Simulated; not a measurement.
CH6F2Si2 can be A, `C[SiH2][SiH](F)F`, or B, `C[SiH](F)[SiH2]F`.

Computed with an electronic-structure code on PBE0-D4/def2-TZVP structures; ΔE is electronic, products minus reactants. CCSD(T)/CBS is the MP2 limit (def2-TZVPP, def2-QZVPP) plus CCSD(T) − MP2 in def2-TZVPP, frozen cores. DFT in def2-TZVPP. Each species was taken in one conformer, which may not be the lowest.

A:

Z-matrix (Å, degrees):
```
C
Si 1 1.873
H 1 1.092 2 110.6
H 1 1.092 2 110.6 3 119.9
H 1 1.092 2 110.7 3 -120.1
Si 2 2.343 1 110.8 3 -59.9
H 2 1.490 1 111.4 3 -179.7
H 2 1.490 1 111.4 3 59.8
F 6 1.597 2 109.4 1 58.1
F 6 1.597 2 109.4 1 -58.1
H 6 1.483 2 117.1 1 -180.0
```

B:

Z-matrix (Å, degrees):
```
C
Si 1 1.858
H 1 1.094 2 109.7
H 1 1.092 2 111.3 3 119.6
H 1 1.093 2 110.9 3 -119.5
F 2 1.611 1 109.4 3 -179.5
Si 2 2.356 1 112.1 3 -61.1
H 2 1.488 1 110.5 3 62.9
F 7 1.611 2 107.7 1 57.6
H 7 1.486 2 112.9 1 176.5
H 7 1.488 2 111.8 1 -60.4
```

Which isomer does CCSD(T)/CBS put lower? Give the gap. (An estimate is asked.)

The calculation gave: A, by 22.1 kJ/mol.

Give E(B) − E(A) in kJ/mol with LDA (SPW92), BLYP-D4, CCSD(T)/def2-SVP, B2PLYP, CCSD(T)/def2-TZVPP, r2SCAN-D4, HF/def2-TZVPP. (Estimate.)

The program gave: LDA (SPW92) 25.1, BLYP-D4 21.1, CCSD(T)/def2-SVP 23.2, B2PLYP 21.5, CCSD(T)/def2-TZVPP 23.3, r2SCAN-D4 23.1, HF/def2-TZVPP 18.8. None reverses the order clearly.

Does the order hold for the free energy at 298.15 K (harmonic terms from PBE0-D4)? (An estimate is asked.)

The program gave: Yes: G(B) − G(A) = +21.2 kJ/mol, for one conformer each. Modes under 60 cm⁻¹, often nearly free rotors, make the harmonic entropy too high.

Largest T1 diagnostic: 0.012.

Leaving LDA and LC-ωPBE aside and taking each functional with its dispersion term where it has one, the values, not all of them listed here, spread over 2.4 kJ/mol, from BHLYP-D4 to r2SCAN0-D4. In def2-TZVPP, CCSD(T) changes the Hartree–Fock value by +4.5 kJ/mol (the triples alone add +0.8 kJ/mol) and MP2 changes it by +4.4 kJ/mol.

Wall-clock times of runs on species here (11 atoms): BLYP-D4/def2-TZVPP single point (2 runs), 0.85 to 1.9 s each; BHLYP-D4/def2-TZVPP single point (2 runs), 1.3 to 3.2 s each; r2SCAN-D4/def2-TZVPP single point (2 runs), 1.9 to 4.8 s each; CCSD(T)/def2-SVP single point (2 runs), 2.1 to 4.8 s each; PBE0-D4/def2-TZVP relaxation (2 runs), 9.5 to 21 s each; CCSD(T)/def2-TZVPP single point (2 runs), 55 s to 2.7 min each. They ran on 4 threads of AMD EPYC 9R45 or Arm Neoverse V1. The hosts were shared with other jobs. The program was a development build.
